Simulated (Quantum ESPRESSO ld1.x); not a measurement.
Coulomb parameter of the 5f shell of the fermium ion Fm3+ in the model configuration [Rn] 5f10 6d1, as a second difference U = [E(n + 1) + E(n - 1) - 2 E(n)] / (1)^2 with all orbitals relaxed. "Bare": the charge of the atom changes with n. "Screened": the 6d shell takes up the change at fixed total charge, which measures U(5f,5f) + U(6d,6d) - 2 U(5f,6d). All-electron calculation, scalar-relativistic Kohn-Sham, PW91, spin-unpolarised, spherical densities, point nucleus. Program: ld1.x of Quantum ESPRESSO 7.5.

case         configuration  E - E(n) (eV)
start        [Rn] 5f10 6d1          0.000
bare +1      [Rn] 5f11 6d1        -31.976
bare -1       [Rn] 5f9 6d1         48.203
screened +1      [Rn] 5f11        -12.919
screened -1   [Rn] 5f9 6d2         16.238

U(bare) = 16.228 eV, U(screened by 6d) = 3.319 eV, against the Slater integral F0(5f,5f) = 23.987 eV with frozen orbitals.

Run times: 5 timed runs behind this needed 0.85 to 0.9 s of wall time each (median 0.88 s), on one thread (processor not recorded).
